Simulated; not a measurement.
Relaxation of RuCO tetrabenzoporphyrin (C37H20N4ORu) with RKS PBE-D4/def2-SVP.

```sh
$ dft run in.yaml --threads 5 --pin off --events-out ev --progress --plain --max-ram 66560MiB --backend cuda --devices 0, --max-vram 37GiB
```

```yaml
crystal:
  periodic: [false, false, false]
  atoms:
    - {symbol: C, position_ang: [0.691300, 6.660500, -0.101600]}
    - {symbol: C, position_ang: [-0.735100, 6.681500, -0.086000]}
    - {symbol: C, position_ang: [-1.412000, 5.457700, -0.094600]}
    - {symbol: C, position_ang: [-0.712300, 4.248500, -0.100600]}
    - {symbol: C, position_ang: [0.690000, 4.233000, -0.092900]}
    - {symbol: C, position_ang: [1.390300, 5.459900, -0.103500]}
    - {symbol: C, position_ang: [1.137200, 2.904500, -0.089000]}
    - {symbol: C, position_ang: [2.467000, 2.476300, -0.093400]}
    - {symbol: C, position_ang: [2.899700, 1.153300, -0.076900]}
    - {symbol: N, position_ang: [2.061000, -0.013900, -0.112500]}
    - {symbol: C, position_ang: [2.921900, -1.134700, -0.086700]}
    - {symbol: C, position_ang: [2.480200, -2.463000, -0.094600]}
    - {symbol: C, position_ang: [1.143800, -2.901100, -0.108800]}
    - {symbol: N, position_ang: [-0.000900, -2.074900, -0.079400]}
    - {symbol: C, position_ang: [-1.143600, -2.924200, -0.103100]}
    - {symbol: C, position_ang: [-2.455500, -2.475300, -0.084200]}
    - {symbol: C, position_ang: [-2.928500, -1.134200, -0.087100]}
    - {symbol: N, position_ang: [-2.091500, -0.001800, -0.085300]}
    - {symbol: C, position_ang: [-2.912600, 1.146000, -0.073700]}
    - {symbol: C, position_ang: [-2.470300, 2.462300, -0.105200]}
    - {symbol: C, position_ang: [-1.139000, 2.907800, -0.099200]}
    - {symbol: N, position_ang: [-0.004400, 2.083800, -0.108100]}
    - {symbol: C, position_ang: [-4.256200, 0.669000, -0.085500]}
    - {symbol: C, position_ang: [-5.453700, 1.406400, -0.097600]}
    - {symbol: C, position_ang: [-6.673200, 0.694100, -0.098200]}
    - {symbol: C, position_ang: [-6.676100, -0.719500, -0.079800]}
    - {symbol: C, position_ang: [-5.446500, -1.404500, -0.100200]}
    - {symbol: C, position_ang: [-4.245600, -0.697800, -0.098500]}
    - {symbol: C, position_ang: [-0.700900, -4.242300, -0.106500]}
    - {symbol: C, position_ang: [-1.389400, -5.443200, -0.105800]}
    - {symbol: C, position_ang: [-0.675100, -6.672400, -0.095900]}
    - {symbol: C, position_ang: [0.702300, -6.665800, -0.097000]}
    - {symbol: C, position_ang: [1.404400, -5.457000, -0.104200]}
    - {symbol: C, position_ang: [0.698500, -4.254400, -0.100100]}
    - {symbol: C, position_ang: [4.244900, -0.684200, -0.091000]}
    - {symbol: C, position_ang: [5.479000, -1.388200, -0.102000]}
    - {symbol: C, position_ang: [6.684500, -0.699800, -0.087800]}
    - {symbol: C, position_ang: [6.654000, 0.714200, -0.117100]}
    - {symbol: C, position_ang: [5.459000, 1.407100, -0.107100]}
    - {symbol: C, position_ang: [4.255500, 0.714400, -0.097000]}
    - {symbol: H, position_ang: [1.221400, 7.603600, -0.099100]}
    - {symbol: H, position_ang: [-1.245900, 7.608000, -0.104100]}
    - {symbol: H, position_ang: [-2.495800, 5.454200, -0.111000]}
    - {symbol: H, position_ang: [2.467000, 5.466600, -0.090600]}
    - {symbol: H, position_ang: [3.241700, 3.230700, -0.091900]}
    - {symbol: H, position_ang: [3.234300, -3.207700, -0.097900]}
    - {symbol: H, position_ang: [-3.223400, -3.248100, -0.105600]}
    - {symbol: H, position_ang: [-3.236800, 3.224600, -0.093900]}
    - {symbol: H, position_ang: [-5.483100, 2.479500, -0.106400]}
    - {symbol: H, position_ang: [-7.586800, 1.226000, -0.086500]}
    - {symbol: H, position_ang: [-7.614000, -1.248900, -0.106300]}
    - {symbol: H, position_ang: [-5.464400, -2.490100, -0.100600]}
    - {symbol: H, position_ang: [-2.470300, -5.460000, -0.090900]}
    - {symbol: H, position_ang: [-1.229800, -7.617700, -0.105500]}
    - {symbol: H, position_ang: [1.251200, -7.621300, -0.089900]}
    - {symbol: H, position_ang: [2.487900, -5.462000, -0.088000]}
    - {symbol: H, position_ang: [5.474200, -2.470700, -0.107500]}
    - {symbol: H, position_ang: [7.607100, -1.225400, -0.106300]}
    - {symbol: H, position_ang: [7.610500, 1.258300, -0.117200]}
    - {symbol: H, position_ang: [5.460800, 2.477700, -0.086100]}
    - {symbol: Ru, position_ang: [0.008100, -0.011000, 0.343700]}
    - {symbol: C, position_ang: [0.001000, -0.002400, 2.187800]}
    - {symbol: O, position_ang: [0.007400, -0.002800, 3.328300]}
basis:
  gaussian: {orbitals: def2-SVP, fitting: {mean_field: def2-universal-jkfit}}
hamiltonian: {xc: pbe, dispersion: d4}
scf: {lower_state_search: "off"}
output: {orbitals: {seedname: orbitals}}
relax: {f_tol: 0.03, max_steps: 70}
```

Run time 63 s (5 threads of AMD EPYC 7R13 on a shared host and a share (37 GiB) of an NVIDIA H100 80GB HBM3), peak host memory 1.2 GiB.

Positions (Å) and forces (eV/Å) at steps 1, 2, 3, 4 of 7:

```xyz
63
step=1 energy=-49202.9238 eV
C     0.691    6.660   -0.102   -0.853   -0.168    0.085
C    -0.735    6.681   -0.086    1.445   -1.850   -0.136
C    -1.412    5.458   -0.095   -0.214    0.657   -0.058
C    -0.712    4.248   -0.101   -0.039    1.264    0.009
C     0.690    4.233   -0.093    0.549    2.425   -0.122
C     1.390    5.460   -0.103   -0.424   -0.241    0.066
C     1.137    2.905   -0.089   -0.746   -1.779   -0.153
C     2.467    2.476   -0.093   -0.654   -0.821    0.184
C     2.900    1.153   -0.077   -1.617   -1.287   -0.381
N     2.061   -0.014   -0.113    0.686    0.706    1.282
C     2.922   -1.135   -0.087   -2.695    0.417   -0.191
C     2.480   -2.463   -0.095   -1.471    1.123    0.029
C     1.144   -2.901   -0.109   -0.516    1.658    0.282
N    -0.001   -2.075   -0.079    0.129   -0.209    0.660
C    -1.144   -2.924   -0.103    0.837    3.186    0.243
C    -2.455   -2.475   -0.084   -0.435    1.097   -0.084
C    -2.929   -1.134   -0.087    3.585   -0.415    0.004
N    -2.091   -0.002   -0.085    0.419    0.029    1.023
C    -2.913    1.146   -0.074    1.488   -1.422   -0.239
C    -2.470    2.462   -0.105    0.748   -0.368    0.256
C    -1.139    2.908   -0.099    0.150   -2.015   -0.130
N    -0.004    2.084   -0.108    0.173   -0.635    1.104
C    -4.256    0.669   -0.086   -1.136    3.004   -0.098
C    -5.454    1.406   -0.098   -0.881   -1.348   -0.014
C    -6.673    0.694   -0.098    1.795   -0.473    0.135
C    -6.676   -0.720   -0.080    1.281    0.515   -0.244
C    -5.447   -1.405   -0.100   -1.280   -0.161    0.067
C    -4.246   -0.698   -0.099   -2.173   -1.514    0.014
C    -0.701   -4.242   -0.106    0.004   -1.981   -0.084
C    -1.389   -5.443   -0.106    0.162   -1.511    0.045
C    -0.675   -6.672   -0.096   -1.674    0.873   -0.087
C     0.702   -6.666   -0.097    1.247   -0.243    0.002
C     1.404   -5.457   -0.104   -0.003   -0.230    0.069
C     0.699   -4.254   -0.100    0.836   -0.712   -0.252
C     4.245   -0.684   -0.091    2.620   -0.631   -0.137
C     5.479   -1.388   -0.102   -0.574    0.099    0.112
C     6.684   -0.700   -0.088   -1.373    0.916   -0.270
C     6.654    0.714   -0.117    0.855   -0.241    0.188
C     5.459    1.407   -0.107    0.206    0.008   -0.012
C     4.255    0.714   -0.097    0.157    0.152    0.088
H     1.221    7.604   -0.099    0.412    0.539   -0.009
H    -1.246    7.608   -0.104   -0.853    1.307    0.037
H    -2.496    5.454   -0.111   -0.641   -0.016    0.024
H     2.467    5.467   -0.091    0.879    0.031   -0.035
H     3.242    3.231   -0.092    0.378    0.501    0.013
H     3.234   -3.208   -0.098    0.998   -1.095    0.007
H    -3.223   -3.248   -0.106   -0.275   -0.231    0.030
H    -3.237    3.225   -0.094   -0.431    0.484   -0.024
H    -5.483    2.479   -0.106    0.148    0.955    0.008
H    -7.587    1.226   -0.086   -1.433    0.821   -0.026
H    -7.614   -1.249   -0.106   -0.643   -0.492    0.075
H    -5.464   -2.490   -0.101    0.100   -0.550   -0.021
H    -2.470   -5.460   -0.091   -0.712   -0.029   -0.037
H    -1.230   -7.618   -0.105   -0.087   -0.106    0.048
H     1.251   -7.621   -0.090    0.039    0.063    0.000
H     2.488   -5.462   -0.088    0.605    0.005   -0.034
H     5.474   -2.471   -0.107    0.021   -0.680    0.010
H     7.607   -1.225   -0.106    1.231   -0.677    0.036
H     7.611    1.258   -0.117   -0.023    0.093   -0.010
H     5.461    2.478   -0.086    0.049    1.114   -0.051
Ru    0.008   -0.011    0.344   -0.418    0.095   -1.628
C     0.001   -0.002    2.188    0.042   -0.004   -5.239
O     0.007   -0.003    3.328    0.000   -0.001    3.569
63
step=2 energy=-49204.4068 eV
C     0.694    6.673   -0.098   -0.455    0.079   -0.073
C    -0.729    6.680   -0.107    0.646   -0.515    0.051
C    -1.427    5.470   -0.108   -0.230    0.173    0.002
C    -0.715    4.262   -0.095    0.010    0.515   -0.068
C     0.696    4.257   -0.091    0.199    1.041   -0.089
C     1.405    5.476   -0.102   -0.022   -0.228    0.030
C     1.123    2.893   -0.070   -0.294   -0.973    0.278
C     2.448    2.457   -0.075   -0.201   -0.169    0.016
C     2.890    1.138   -0.072   -0.975   -0.804    0.365
N     2.060   -0.006   -0.011    0.731    0.350   -0.423
C     2.902   -1.125   -0.071   -1.388    0.343    0.335
C     2.458   -2.448   -0.074   -0.326    0.306    0.022
C     1.133   -2.888   -0.065   -0.273    0.749    0.119
N     0.005   -2.067   -0.022   -0.136   -0.436   -0.153
C    -1.127   -2.901   -0.065    0.624    1.420    0.176
C    -2.442   -2.454   -0.070   -0.364    0.311    0.001
C    -2.902   -1.128   -0.063    1.572   -0.060    0.296
N    -2.076   -0.005   -0.003   -0.186    0.089   -0.338
C    -2.898    1.127   -0.059    0.782   -0.729    0.228
C    -2.453    2.443   -0.074    0.187    0.038    0.027
C    -1.128    2.890   -0.072    0.061   -0.973    0.282
N    -0.003    2.069   -0.016    0.057    0.078   -0.305
C    -4.271    0.688   -0.086   -0.330    1.153   -0.080
C    -5.473    1.415   -0.102   -0.375   -0.448    0.062
C    -6.679    0.697   -0.093    0.507   -0.145   -0.133
C    -6.679   -0.719   -0.107    0.361    0.247    0.121
C    -5.468   -1.424   -0.102   -0.413   -0.106   -0.044
C    -4.262   -0.708   -0.088   -0.937   -0.621   -0.055
C    -0.701   -4.262   -0.097    0.004   -0.794   -0.062
C    -1.406   -5.467   -0.108    0.024   -0.602    0.010
C    -0.688   -6.680   -0.108   -0.644    0.408    0.022
C     0.712   -6.676   -0.103    0.491   -0.034   -0.028
C     1.425   -5.470   -0.107    0.014   -0.192    0.021
C     0.711   -4.267   -0.100    0.204   -0.197    0.014
C     4.262   -0.694   -0.093    1.181   -0.264   -0.047
C     5.483   -1.405   -0.105   -0.324   -0.050   -0.059
C     6.685   -0.699   -0.116   -0.387    0.429    0.138
C     6.672    0.720   -0.103    0.370   -0.266   -0.126
C     5.473    1.425   -0.103   -0.037    0.120    0.044
C     4.266    0.715   -0.089    0.172    0.072   -0.125
H     1.230    7.627   -0.098    0.126    0.166    0.012
H    -1.258    7.630   -0.098   -0.259    0.347   -0.020
H    -2.523    5.467   -0.107   -0.185    0.016   -0.009
H     2.498    5.482   -0.098    0.268    0.028   -0.004
H     3.228    3.225   -0.095    0.059    0.139   -0.039
H     3.230   -3.216   -0.099    0.235   -0.284   -0.031
H    -3.217   -3.231   -0.101   -0.041   -0.038   -0.014
H    -3.228    3.218   -0.102   -0.079    0.099   -0.027
H    -5.494    2.506   -0.104    0.080    0.300    0.007
H    -7.622    1.240   -0.092   -0.416    0.196    0.009
H    -7.631   -1.258   -0.096   -0.180   -0.141   -0.030
H    -5.481   -2.519   -0.104    0.042   -0.180   -0.003
H    -2.500   -5.481   -0.100   -0.225   -0.010   -0.013
H    -1.242   -7.628   -0.099    0.004   -0.076   -0.014
H     1.260   -7.630   -0.092    0.006   -0.003   -0.011
H     2.519   -5.474   -0.096    0.208   -0.020   -0.013
H     5.481   -2.500   -0.103    0.040   -0.206   -0.003
H     7.632   -1.236   -0.105    0.354   -0.176   -0.038
H     7.628    1.263   -0.113    0.007    0.032    0.026
H     5.475    2.516   -0.099    0.032    0.337   -0.005
Ru   -0.004   -0.010    0.172    0.023    0.185    1.062
C    -0.002   -0.002    1.993    0.013   -0.038   -0.861
O     0.008   -0.003    3.167   -0.014    0.011   -0.438
63
step=3 energy=-49204.6393 eV
C     0.695    6.684   -0.118   -0.097    0.070    0.061
C    -0.723    6.683   -0.114    0.126    0.055   -0.055
C    -1.437    5.481   -0.104   -0.110   -0.084    0.008
C    -0.717    4.272   -0.084    0.022    0.059    0.096
C     0.700    4.274   -0.082   -0.002    0.139    0.131
C     1.416    5.487   -0.098    0.075   -0.113   -0.037
C     1.113    2.884   -0.031   -0.060   -0.257   -0.231
C     2.434    2.442   -0.023    0.070    0.125   -0.036
C     2.879    1.125   -0.029   -0.277   -0.278   -0.295
N     2.057    0.000   -0.052    0.549    0.084    0.260
C     2.885   -1.116   -0.037   -0.335    0.146   -0.278
C     2.442   -2.436   -0.039    0.191   -0.058   -0.006
C     1.123   -2.877   -0.043   -0.087    0.061   -0.146
N     0.004   -2.060   -0.043   -0.124   -0.426    0.043
C    -1.116   -2.884   -0.043    0.261    0.255   -0.166
C    -2.433   -2.441   -0.042   -0.197   -0.173    0.014
C    -2.881   -1.124   -0.037    0.251    0.160   -0.236
N    -2.060   -0.006   -0.046   -0.486    0.098    0.145
C    -2.884    1.115   -0.035    0.194   -0.248   -0.209
C    -2.442    2.433   -0.032   -0.105    0.160   -0.031
C    -1.123    2.879   -0.036    0.044   -0.197   -0.218
N    -0.004    2.059   -0.045    0.040    0.409    0.165
C    -4.278    0.700   -0.081    0.078    0.103    0.142
C    -5.485    1.420   -0.094   -0.043   -0.011   -0.068
C    -6.685    0.698   -0.115   -0.037   -0.001    0.116
C    -6.683   -0.718   -0.103   -0.059    0.066   -0.124
C    -5.483   -1.436   -0.098    0.065   -0.032    0.035
C    -4.273   -0.716   -0.082   -0.149   -0.067    0.085
C    -0.701   -4.275   -0.088    0.019   -0.087    0.105
C    -1.417   -5.486   -0.101   -0.028   -0.002   -0.019
C    -0.695   -6.686   -0.110   -0.035    0.059   -0.030
C     0.719   -6.683   -0.109    0.055    0.062    0.017
C     1.438   -5.479   -0.095   -0.009   -0.074   -0.052
C     0.717   -4.274   -0.086   -0.078    0.054    0.108
C     4.274   -0.701   -0.084    0.153   -0.026    0.092
C     5.486   -1.417   -0.105   -0.085   -0.077    0.047
C     6.686   -0.698   -0.113    0.034    0.090   -0.127
C     6.684    0.720   -0.126    0.005   -0.123    0.112
C     5.482    1.436   -0.104   -0.094    0.047   -0.029
C     4.272    0.715   -0.082    0.088    0.067    0.135
H     1.233    7.645   -0.120   -0.012   -0.025   -0.021
H    -1.262    7.644   -0.124    0.009   -0.058    0.000
H    -2.539    5.483   -0.104    0.039    0.022    0.008
H     2.517    5.496   -0.094   -0.036    0.017    0.004
H     3.214    3.219   -0.050   -0.046   -0.016    0.060
H     3.221   -3.215   -0.065   -0.056    0.047    0.045
H    -3.212   -3.219   -0.066    0.037    0.022    0.035
H    -3.221    3.211   -0.059    0.038   -0.041    0.051
H    -5.501    2.521   -0.089    0.025   -0.026    0.000
H    -7.644    1.242   -0.117    0.040   -0.055   -0.022
H    -7.642   -1.260   -0.115    0.035    0.022    0.013
H    -5.493   -2.537   -0.097    0.009    0.021    0.008
H    -2.518   -5.499   -0.102    0.029    0.006    0.008
H    -1.243   -7.641   -0.120    0.048   -0.025    0.004
H     1.266   -7.638   -0.114   -0.019   -0.014   -0.004
H     2.539   -5.484   -0.094   -0.017   -0.017    0.011
H     5.490   -2.519   -0.103    0.034    0.034    0.003
H     7.646   -1.239   -0.128   -0.046    0.036    0.016
H     7.641    1.262   -0.128    0.001    0.000   -0.032
H     5.486    2.538   -0.101    0.016   -0.043    0.000
Ru   -0.002   -0.004    0.092    0.029    0.060    0.569
C    -0.002   -0.003    1.876    0.032   -0.011    0.117
O     0.003   -0.007    3.050   -0.015    0.008   -0.395
63
step=4 energy=-49204.6775 eV
C     0.699    6.682   -0.125   -0.011    0.022   -0.005
C    -0.717    6.681   -0.129    0.012    0.022    0.017
C    -1.437    5.481   -0.103    0.008   -0.033    0.025
C    -0.717    4.274   -0.071    0.001    0.024   -0.025
C     0.701    4.276   -0.068   -0.015    0.010   -0.051
C     1.421    5.484   -0.100   -0.005   -0.034    0.044
C     1.113    2.881   -0.045   -0.021    0.054    0.050
C     2.435    2.444   -0.034    0.006    0.031   -0.028
C     2.877    1.124   -0.046    0.067   -0.007    0.044
N     2.068    0.004   -0.039   -0.074   -0.004    0.007
C     2.882   -1.113   -0.050    0.063   -0.013    0.049
C     2.444   -2.435   -0.040   -0.007    0.001   -0.021
C     1.123   -2.877   -0.047    0.005   -0.060    0.040
N     0.004   -2.066   -0.039    0.013    0.019   -0.010
C    -1.113   -2.881   -0.048   -0.021   -0.032    0.045
C    -2.435   -2.445   -0.039   -0.014    0.018   -0.028
C    -2.877   -1.124   -0.047   -0.070   -0.032    0.047
N    -2.067   -0.005   -0.038    0.051    0.002    0.003
C    -2.881    1.112   -0.044   -0.041   -0.015    0.034
C    -2.445    2.434   -0.037    0.006    0.024   -0.021
C    -1.125    2.877   -0.047    0.030    0.072    0.045
N    -0.004    2.068   -0.036    0.003   -0.102   -0.006
C    -4.275    0.700   -0.064   -0.041   -0.007   -0.073
C    -5.484    1.418   -0.095    0.004    0.000    0.061
C    -6.683    0.697   -0.116   -0.003    0.001   -0.022
C    -6.682   -0.718   -0.122   -0.011    0.001    0.035
C    -5.483   -1.438   -0.096    0.017    0.011    0.012
C    -4.275   -0.718   -0.067    0.033    0.015   -0.015
C    -0.703   -4.277   -0.070    0.033    0.032   -0.037
C    -1.421   -5.485   -0.101    0.010   -0.002    0.035
C    -0.699   -6.684   -0.123   -0.035   -0.003    0.007
C     0.716   -6.683   -0.121    0.013    0.009   -0.002
C     1.435   -5.482   -0.099    0.014    0.008    0.041
C     0.715   -4.274   -0.069    0.002   -0.007   -0.045
C     4.278   -0.701   -0.072   -0.009    0.011   -0.021
C     5.488   -1.417   -0.104   -0.050    0.003    0.014
C     6.685   -0.693   -0.132    0.023   -0.003    0.026
C     6.681    0.723   -0.127    0.023   -0.005   -0.013
C     5.480    1.440   -0.101   -0.033    0.009    0.046
C     4.274    0.718   -0.070    0.021   -0.025   -0.054
H     1.237    7.642   -0.139   -0.006    0.001   -0.011
H    -1.256    7.641   -0.148   -0.001   -0.006   -0.001
H    -2.538    5.489   -0.098    0.008    0.010   -0.019
H     2.521    5.492   -0.094   -0.008    0.014   -0.012
H     3.211    3.224   -0.031   -0.030   -0.037   -0.010
H     3.221   -3.214   -0.039   -0.008    0.026   -0.009
H    -3.210   -3.226   -0.042    0.015    0.029   -0.002
H    -3.226    3.209   -0.037    0.033   -0.017   -0.005
H    -5.493    2.519   -0.093   -0.004    0.004   -0.005
H    -7.642    1.238   -0.125    0.000   -0.011   -0.020
H    -7.641   -1.258   -0.143    0.000    0.003    0.006
H    -5.493   -2.539   -0.091    0.002    0.002   -0.024
H    -2.522   -5.494   -0.098    0.003   -0.009   -0.015
H    -1.241   -7.641   -0.140    0.017   -0.010   -0.004
H     1.258   -7.640   -0.135   -0.011   -0.003   -0.008
H     2.536   -5.491   -0.095   -0.004   -0.003   -0.012
H     5.499   -2.518   -0.100    0.013    0.007   -0.020
H     7.646   -1.230   -0.154   -0.005    0.009    0.003
H     7.639    1.265   -0.142    0.002   -0.004   -0.013
H     5.485    2.541   -0.097    0.014   -0.006   -0.009
Ru    0.001    0.001    0.124   -0.033   -0.026   -0.003
C    -0.008   -0.008    1.900   -0.002    0.016    0.052
O    -0.021   -0.015    3.073    0.010   -0.002   -0.111
```

In the def2 sets Ru takes a core potential; there is no spin–orbit coupling. Single mean-field runs in def2-SVP are fitted with def2-universal-jkfit. The restricted singlet is unstable towards broken spin symmetry in Hartree–Fock (as tested in another run); at PBE-D4/def2-SVP this wasn't settled.
